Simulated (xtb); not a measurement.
xtb input (GFN1-xTB):

```bash
xtb mol.xyz --gfn 1 --sp --chrg 1 --uhf 1
```
mol.xyz:
```
3

Cu    -0.31065458    -0.17551973    -0.26451495
O      0.98699540     0.46011892     0.82919684
H      1.11301966     1.40912091     1.03735889
```

End of the output:

```
         :::::::::::::::::::::::::::::::::::::::::::::::::::::
         ::                     SUMMARY                     ::
         :::::::::::::::::::::::::::::::::::::::::::::::::::::
         :: total energy              -9.169967970065 Eh    ::
         :: gradient norm              0.071888829763 Eh/a0 ::
         :: HOMO-LUMO gap              2.853883388902 eV    ::
         ::.................................................::
         :: SCC energy                -9.187557390319 Eh    ::
         :: -> electrostatic           0.186420684306 Eh    ::
         :: repulsion energy           0.017912993815 Eh    ::
         :: dispersion energy         -0.000323573561 Eh    ::
         :: halogen bond corr.         0.000000000000 Eh    ::
         :: add. restraining           0.000000000000 Eh    ::
         :: total charge               1.000000000469 e     ::
         :::::::::::::::::::::::::::::::::::::::::::::::::::::

           -------------------------------------------------
          |                Property Printout                |
           -------------------------------------------------

    * Orbital Energies and Occupations

         #    Occupation            Energy/Eh            Energy/eV
      -------------------------------------------------------------
         1        2.0000           -0.9556497             -26.0046
         2        2.0000           -0.7952932             -21.6410
         3        2.0000           -0.7325703             -19.9343
         4        2.0000           -0.7231985             -19.6792
         5        2.0000           -0.6744503             -18.3527
         6        2.0000           -0.6744500             -18.3527
         7        1.9999           -0.6711025             -18.2616
         8        1.9892           -0.6664426             -18.1348
         9        1.0108           -0.6578582             -17.9012 (HOMO)
        10                         -0.5529799             -15.0473 (LUMO)
        11                         -0.4194561             -11.4140
        12                         -0.4104970             -11.1702
        13                         -0.2974142              -8.0931
        14                          0.0084480               0.2299
        15                          0.1845741               5.0225
      -------------------------------------------------------------
                  HL-Gap            0.1048783 Eh            2.8539 eV
Note: The following floating-point exceptions are signalling: IEEE_DENORMAL
normal termination of xtb
             Fermi-level           -0.6337828 Eh          -17.2461 eV

  Mulliken/CM5 charges         n(s)   n(p)   n(d)
     1Cu    1.21508  1.30482   0.251  0.414  9.121
     2O    -0.61971 -0.86913   1.683  4.937  0.000
     3H     0.40463  0.56430   0.595  0.000  0.000

Wiberg/Mayer (AO) data.
largest (>0.10) Wiberg bond orders for each atom

 ---------------------------------------------------------------------------
     #   Z sym  total        # sym  WBO       # sym  WBO       # sym  WBO
 ---------------------------------------------------------------------------
     1  29 Cu   1.314 --     2 O    1.284
     2   8 O    2.092 --     1 Cu   1.284     3 H    0.808
     3   1 H    0.838 --     2 O    0.808
 ---------------------------------------------------------------------------

Topologies differ in total number of bonds
Writing topology from bond orders to xtbtopo.mol

 dipole moment from electron density (au)
     X       Y       Z
  -1.6281  -0.0117  -1.2819  total (Debye):    5.267

           -------------------------------------------------
          | TOTAL ENERGY               -9.169967970065 Eh   |
          | GRADIENT NORM               0.071888829763 Eh/α |
          | HOMO-LUMO GAP               2.853883388902 eV   |
           -------------------------------------------------

------------------------------------------------------------------------
------------------------------------------------------------------------
 total:
 SCF:
```
